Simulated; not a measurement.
Worked example: the barrier

An elementary step of C2H9AlO, closed shell (CH₅AlO ([CH3][AlH][OH]) + CH₄ → C₂H₇AlO ([CH3][Al]([CH3])[OH]) + H₂; bonds formed: Al1–C6, H2–H5; bonds broken: Al1–H2, H5–C6). “Start” is the structure reached by relaxing down from the saddle towards the reactants; PBE0-D4/def2-TZVP structures. The saddle:

Al1  (-0.179, 0.278, 0.519)
H2  (1.075, -0.583, 1.408)
C3  (0.530, 1.792, -0.458)
O4  (-1.618, 0.381, 1.419)
H5  (0.702, -1.132, 0.586)
C6  (-0.052, -1.496, -0.644)
H7  (-0.098, 2.024, -1.323)
H8  (0.572, 2.689, 0.164)
H9  (1.540, 1.592, -0.825)
H10  (-1.991, -0.311, 1.960)
H11  (-1.065, -1.299, -1.025)
H12  (-0.066, -2.537, -0.309)
H13  (0.651, -1.397, -1.473)
(Å)

Basis: def2-TZVPP and def2-QZVPP; cores frozen in the correlated methods.

Energies in eV:

| quantity | saddle | start |
| --- | --- | --- |
| Hartree–Fock, triple zeta (X = 3) | -10824.84547 | -10827.13451 |
| Hartree–Fock, quadruple zeta (X = 4) | -10825.27520 | -10827.55657 |
| MP2 correlation, X = 3 | -19.91958 | -19.32150 |
| MP2 correlation, X = 4 | -21.29069 | -20.67504 |
| CCSD(T) correlation, X = 3 | -21.82432 | -21.27081 |

Problem. Work out the barrier at the basis limit: extrapolate Hartree–Fock as E(X) = E∞ + A exp(−7.88 √X) and the MP2 correlation as E(X) = E∞ + B X^−2.97 (the exponents that Neese and Valeev fitted for def2-TZVPP and QZVPP), then add CCSD(T) − MP2 in triple zeta.

Solution. Each step is linear, so take the differences first (saddle − start): Hartree–Fock 2.28904 (X = 3) and 2.28137 (X = 4); MP2 correlation -0.59808 and -0.61565; CCSD(T) correlation -0.55351.
Two points give E∞ = E(4) + w [E(4) − E(3)], with w = 1/(exp(7.88 (2 − √3)) − 1) = 0.1377 for Hartree–Fock and w = 1/((4/3)^2.97 − 1) = 0.7407 for the correlation.
Hartree–Fock: 2.28137 + 0.1377 × (-0.00767) = 2.2803 eV.
MP2 correlation: -0.61565 + 0.7407 × (-0.01757) = -0.6287 eV.
CCSD(T) − MP2: -0.55351 − (-0.59808) = 0.0446 eV.
Sum: 2.2803 + (-0.6287) + 0.0446 = 1.6962 eV, or 39.12 kcal/mol. Plain CCSD(T) in triple zeta gives 1.7355 eV, so the larger basis shifts the result by -0.0393 eV.

No T1 diagnostic of these runs exceeds 0.011.

Labels in which every atom is bracketed show which atoms are joined, not bond orders.

For scale, one of the runs: CCSD(T)/def2-TZVPP, 261 basis functions, launched by `dft run in.yaml --threads 4 --pin off --events-out ev --progress --plain --max-ram 9574MiB`. Hardware: 4 CPU threads of an Arm Neoverse V1, shared host. Wall time 2.3 min; peak host memory 6.2 GiB.
